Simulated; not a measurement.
The numbers below are computed, except where a source is named.
The neodymium ion Nd2+, 58 electrons, occupied as [Xe] 4f4.

Code: a radial shooting solver on a logarithmic mesh with Libxc functionals. Model: Dirac Kohn-Sham, LDA (Slater exchange, Perdew-Zunger correlation), spin-unpolarised, spherical densities, finite nucleus; open shells are shared between the two j in proportion to 2j + 1; Fermi nuclear charge, rms radius 4.9123 fm.

Energy parts (hartree):
total: -9621.8329
kinetic: 10372.7368
electron-nucleus: -23487.7205
Hartree: 3708.9985
exchange-correlation: -215.8476

Orbitals (lengths in bohr, moments of r in powers of bohr; r(90%) holds 90 % of the orbital's charge):
orbital     occ.  eigenvalue (hartree)  r(90%)
1s1/2          2             -1592.245  0.0427
2s1/2          2             -257.8673   0.156
2p1/2          2             -244.1065   0.139
2p3/2          4             -225.0182   0.147
3s1/2          2             -56.29551   0.391
3p1/2          2             -50.40207   0.384
3p3/2          4             -46.59337   0.402
3d3/2          4             -36.28482   0.375
3d5/2          6             -35.46056   0.380
4s1/2          2             -11.55763   0.874
4p1/2          2              -9.33349   0.909
4p3/2          4              -8.50240   0.950
4d3/2          4              -4.83960    1.06
4d5/2          6              -4.69288    1.07
4f5/2    1.71429              -0.55416    1.90
4f7/2    2.28571              -0.53905    1.93
5s1/2          2              -1.96877    2.12
5p1/2          2              -1.37113    2.42
5p3/2          4              -1.25688    2.55
5d3/2          0              -0.50945    3.89
5d5/2          0              -0.49995    3.95
6s1/2          0              -0.49266    5.16

The highest occupied level is 4f7/2 at -14.668 eV. Summed over all electrons, <r^2> = 42.07 bohr^2, which gives a Langevin (diamagnetic) susceptibility term of -33.3 x 10^-6 cm^3/mol. The electron density at the nucleus is 4.517e+05 e/bohr^3. For comparison, the ionisation energy in NIST's Atomic Spectra Database is 22.09 eV (semi-empirical). In exact Kohn-Sham theory the highest level is minus the ionisation energy, but local and semilocal functionals leave it too shallow, through self-interaction and a potential that decays too fast; potentials with the right tail come closer. The density falls to 0.001 e/bohr^3 at r = 3.60 bohr.

Beside tabulated values, note that spin-unpolarised runs miss the spin-polarisation part of the exchange energy of open shells.

Cost: the calculation behind this took 0.2 s (wall time) on one thread (processor not recorded).
